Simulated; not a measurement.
Reactions of C$_{9}$H$_{20}$, SMILES `CCCCCCCCC`.

Gas-phase electronic energies from the program, PBE0-D4/def2-TZVP geometries. CBS: MP2 limit from def2 TZ/QZ plus the TZ coupled-cluster correction, frozen cores. This one scheme is used for every species. Double bonds are as drawn, so ΔE can hold a change between cis and trans. DFT in def2-TZVPP. B3LYP here is the variant with VWN-RPA as its local correlation; programs differ in this. Elements past krypton have def2 core potentials. For I, Se, Te outer-core shells are correlated without core-valence functions, which leaves a few kJ/mol of doubt a bond. Scalar relativity is left out up to krypton. One conformer a species, not always the lowest.

```json
{"reaction": "`CCCCCCCCC` + H₂O → `CCCCCCCCO` + CH₄", "CCSD(T)/CBS(def2) (eV)": "0.33"}
{"reaction": "`CCCCCCCCC` + `[SiH3][TeH]` → `CC[Te][SiH3]` + `CCCCCCC`", "CCSD(T)/CBS(def2) (eV)": "?"}
{"reaction": "`CCCCCCCCC` + `C=CCCCCC` → `C=CCCCCCCCCCC` + `CCCC`", "CCSD(T)/CBS(def2) (eV)": "-0.07"}
{"reaction": "`CCCCCCCCC` + `N#CCC#N` → `CCCCCC(C#N)C#N` + `CCCC`", "CCSD(T)/CBS(def2) (eV)": "-0.25"}
{"reaction": "`CCCCCCCCC` + HI → `CCI` + `CCCCCCC`", "CCSD(T)/CBS(def2) (eV)": "-0.15"}
{"reaction": "`CCCCCCCCC` + `C/N=C/[SeH]` → `C/N=C\\[Se]C` + `CCCCCCCC`", "CCSD(T)/CBS(def2) (eV)": "-0.20"}
{"reaction": "`CCCCCCCCC` + CH₃OH → `CCCCCCCCO` + `CC`", "CCSD(T)/CBS(def2) (eV)": "-0.21"}
{"reaction": "`CCCCCCCCC` + `C#C` → `C#CCCCCCCC` + `CC`", "CCSD(T)/CBS(def2) (eV)": "?"}
{"reaction": "`CCCCCCCCC` + H₂Te → `CCC[TeH]` + `CCCCCC`", "CCSD(T)/CBS(def2) (eV)": "-0.16"}
{"reaction": "`CCCCCCCCC` + CH₃OH → `CCCCCCCO` + `CCC`", "CCSD(T)/CBS(def2) (eV)": "?"}
```

**Question.** Fill in the missing values. (Best estimate.)

**Answer.** Computed: `CCCCCCCCC` + `[SiH3][TeH]` → `CC[Te][SiH3]` + `CCCCCCC`: -0.18 eV; `CCCCCCCCC` + `C#C` → `C#CCCCCCCC` + `CC`: -0.32 eV; `CCCCCCCCC` + CH₃OH → `CCCCCCCO` + `CCC`: -0.21 eV.

Largest T1 diagnostic: 0.014, for `N#CCC#N`.

Wall-clock times of runs on species here (2 to 36 atoms): PBE0-D4/def2-TZVPP single point (26 runs), 0.2 to 13 s each on 2 to 11 threads, plus one NVIDIA H100 GPU for 10 of the runs; CCSD(T)/def2-TZVPP single point (26 runs), 0.3 s to 7.5 min each on 2 to 11 threads, plus one NVIDIA H100 GPU for 11 of the runs. They ran on various AMD EPYC and Arm Neoverse processors (where recorded). Some hosts and some GPUs were shared, so the times are rough. The program was a development build.
